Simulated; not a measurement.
Task: All-electron atom: Cn I in [Rn] 5f14 6d10 7s2 (a chosen configuration; the ground configuration is not known). Method: non-relativistic Kohn-Sham, exchange-only PBE, spin-polarised, spherical densities, point nucleus; relativity is left out, which matters for an element this heavy; computed with a radial shooting solver on a logarithmic mesh with Libxc functionals. Some entries of the table are withheld. Estimate them.

orbital,occ.,eigenvalue (eV),<r^2> (bohr^2),<1/r> (bohr^-1)
1s,2,-151138.0,0.0002428,111.4
2s,2,-27285.04,0.003674,26.64
2p,6,-26568.69,0.002684,26.70
3s,2,-7347.831,0.02150,10.68
3p,6,-6981.810,0.01943,10.65
3d,10,-6297.366,0.01444,10.63
4s,2,(1),0.09034,5.026
4p,6,-1888.053,0.08894,4.961
4d,10,-1548.454,0.08435,4.839
4f,14,-1069.614,0.07168,4.663
5s,2,-502.0206,0.3424,2.483
5p,6,-422.9106,0.3598,2.402
5d,10,-279.0067,0.4035,2.228
5f,14,-94.7084,0.5349,1.896
6s,2,-77.5519,1.509,1.122
6p,6,-51.4909,1.791,1.026
6d,10,-11.3017,(2),0.7744
7s,2,-4.2234,14.09,0.3573

Result: 
(1) 4s eigenvalue (eV): -2068.604
(2) 6d <r^2> (bohr^2): 3.245

Run time: the calculation behind this took 0.34 s of wall time on one thread (processor not recorded).
